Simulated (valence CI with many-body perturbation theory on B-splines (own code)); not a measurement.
Results of a calculation; reference values are marked as such.
## Level structure of Mc50+

Method: valence CI with perturbative core correlation (CI+MBPT): five valence electrons over a frozen Dirac-Fock core [Kr] 4d10 4f14, a basis of 9 s, 9 p, 8 d, 6 f, 3 g, 1 h functions for each j, with the one-electron correlation potential Σ1 (screened to all orders), the two-electron term Σ2, the three-electron term Σ3, Breit, model QED; selected single and double excitations, second order for the rest, scaled by the run's own slope (own B-spline code, finite nucleus).

The last digits are not significant, and no measured levels were compared; by estimate large intervals hold to a few tenths of a per cent, small ones and those within an open d or f shell to about a per cent. The list stops below the first excitations out of the core. The start configuration was taken from a lighter ion of the sequence.

Levels 1 to 6 of 6, with energies above the lowest level, (5s^2 5p1/2^2 5p3/2) J=3/2. "Leading %" is the weight of the configuration and term that name the level; weights of strongly mixed levels are sums over their largest components and can fall short, so below about 35 % the name and the second component can differ from the true leading terms, or belong to a minority configuration. In the jj column 3d3/2^4 stands for four electrons in 3d with j = 3/2.

| No. | Configuration | Term | J | E (cm⁻¹) | Leading % | Second component | Leading jj |
| --- | --- | --- | --- | --- | --- | --- | --- |
| 1 | 5s2 5p3 | 2P° | 3/2 | 0 | 49 | 27 % 5s2 5p3 2D° | 5s^2 5p1/2^2 5p3/2 (100 %) |
| 2 | 5s2 5p2 5d | 2D | 3/2 | 1452100 | 43 | 32 % 5s2 5p2 5d 4F | 5s^2 5p1/2^2 5d3/2 (100 %) |
| 3 | 5s2 5p2 5d | 2D | 5/2 | 1928800 | 36 | 19 % 5s2 5p2 5d 4D | 5s^2 5p1/2^2 5d5/2 (100 %) |
| 4 | 5s2 5p3 | 4S° | 3/2 | 2560500 | 55 | 44 % 5s2 5p3 2D° | 5s^2 5p1/2 5p3/2^2 (100 %) |
| 5 | 5s2 5p3 | 2D° | 5/2 | 2596000 | 100 |  | 5s^2 5p1/2 5p3/2^2 (100 %) |
| 6 | 5s2 5p3 | 2P° | 1/2 | 2648400 | 100 |  | 5s^2 5p1/2 5p3/2^2 (100 %) |

The ionisation energy to 5s2 5p2 3P_0 of the next ion comes out as 2198.7 eV. All 6 levels together are meant to be complete up to 3227600 cm⁻¹.

Cost: the calculation behind this took 97 s of wall time on one thread of Arm Neoverse V1. The host was shared, so the time is rough.
